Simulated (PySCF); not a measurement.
Dipole moment and polarisability of `C/C=C1/SC[SiH2]S1`

C₄H₈S₂Si.
Structure used (GFN2-xTB), in Å, numbered top down from 1:
```xyz
15
C4H8S2Si angstrom
C      2.792   -0.540    0.141
C      1.486   -0.945   -0.447
C      0.354   -0.250   -0.375
S     -1.085   -0.826   -1.237
C     -2.382   -0.223   -0.111
Si    -1.886    1.530    0.431
S      0.242    1.304    0.490
H      3.179   -1.336    0.776
H      3.518   -0.364   -0.652
H      2.684    0.368    0.726
H      1.467   -1.880   -0.992
H     -3.307   -0.243   -0.680
H     -2.470   -0.924    0.719
H     -2.345    1.829    1.777
H     -2.251    2.508   -0.587
```

Level: CAM-B3LYP/def2-SVPD (PySCF), static field, nuclei fixed, core orbitals frozen in the response. The polarisability tensor in these axes (au):

```
x   141.06 -16.36   0.46
y   -16.36 108.16  13.54
z     0.46  13.54  91.33
```

**Question.** Diagonalise the tensor; give its mean and Δα, where Δα² is half the sum of the squared differences of the eigenvalues.

**Answer.** Principal values 82.47, 109.84 and 148.23 au; mean 113.52 au = 16.82 Å³ = 18.72 × 10⁻⁴⁰ C²·m²/J; Δα = 57.21 au (50 % of the mean).

**Question.** What is the dipole moment, and where does it point?

**Answer.** (-1.17, -0.14, 0.76) D, 1.40 D in size, pointing from the negative to the positive side. Measured along this direction, the outermost atoms are H9 at the negative end and H14 at the positive end.

**Question.** Form Σ f/ω² (atomic units) for the 8 lowest TDDFT singlets, given as eV and f, and set it beside the mean polarisability, which is this sum over all singlets: 4.87, 0.0181; 5.21, 0.0082; 5.54, 0.0183; 5.71, 0.1631; 5.72, 0.0203; 6.00, 0.0248; 6.17, 0.0158; 6.25, 0.0057.

**Answer.** They add up to 6.32 au, 5.6 % of the 113.52 au; the largest single term is 3.71 au, from the state at 5.71 eV. Terms in order: 0.56, 0.22, 0.44, 3.71, 0.46, 0.51, 0.31, 0.11 au. Higher excitations give the rest. The strengths listed sum to 0.274.

**Question.** Refractivity n − 1 of an ideal gas of it at 298.15 K and 1 atm, from the electronic α?

**Answer.** N = p/kT = 2.4615 × 10¹⁹ cm⁻³, so n − 1 = 2π × N × 16.82 × 10⁻²⁴ cm³ = 2602 × 10⁻⁶ at long wavelengths, for an ideal gas.

**Question.** What molar refraction does this α imply?

**Answer.** Lorentz–Lorenz: R = (4π/3)N_A α = 2.5225 cm³/(mol·Å³) × 16.82 Å³ = 42.4 cm³/mol, in the limit of long wavelengths.

**Question.** How large is μ²/3kT at 500 K beside α?

**Answer.** In Gaussian units μ²/3kT = 9.52 Å³ against 16.82 Å³, a ratio of 0.57; the Debye molar polarisation (4π/3)N_A(α + μ²/3kT) is 66.4 cm³/mol, leaving out the vibrational part.

**Question.** Traceless (Buckingham) quadrupole moment about the centre of nuclear charge: eigenvalues?

**Answer.** -7.38, -4.56, 11.93 D·Å. The values depend on the origin, since the dipole doesn't vanish. The electronic extent ⟨r²⟩ about the same centre is 1376 bohr², a root-mean-square distance of 2.22 Å for the 78 electrons.

Geometry: GFN2-xTB, one conformer, isolated molecule.

Timing: the TDDFT CAM-B3LYP/def2-SVPD run behind this (15 atoms in its input) needed 82 s (wall time) on one thread of Arm Neoverse N1, with a peak memory of 1 GiB. The host was shared, so the time is rough.
